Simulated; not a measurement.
Family: H-ended zinc-blende GaN [110] rods of face-fused cages. All species are isolated molecules in the gas phase. Each species was relaxed from one start; no search for lower structures was made at this level. All members: neutral, multiplicity 1. Level: PBE-D3(BJ)/def2-SVP.  The ionisation energy is E(N − 1 electrons) − E(N electrons) at the parent's geometry.

```csv
species,n (atoms other than H),1/n,vertical ionisation energy (Delta-SCF) (eV)
Ga23N23H52 rod of 10 cages,46,0.0217,5.93
Ga19N19H44 rod of 8 cages,38,0.0263,6.19
Ga15N15H36 rod of 6 cages,30,0.0333,withheld
Ga11N11H28 rod of 4 cages,22,0.0455,6.94
Ga7N7H20 rod of 2 cages,14,0.0714,7.58
```

Q: Fit vertical ionisation energy (Delta-SCF) = a + b·x to the 4 complete rows by least squares, with x = 1/n. Give a, b and the rms residual, and predict the withheld value.

A: Means of the 4 rows: x̄ = 0.041225, ȳ = 6.66 eV. Σ(x − x̄)² = 0.0015328 and Σ(x − x̄)(y − ȳ) = 0.050226, so b = 32.767 and a = ȳ − b·x̄ = 5.309 eV. The rms residual is 0.091 eV. At x = 0.0333 the line gives 6.40 eV. The run for Ga15N15H36 rod of 6 cages gave 6.52 eV, so the line is off by 0.12 eV, within twice the rms residual.

Codes: unnamed code.
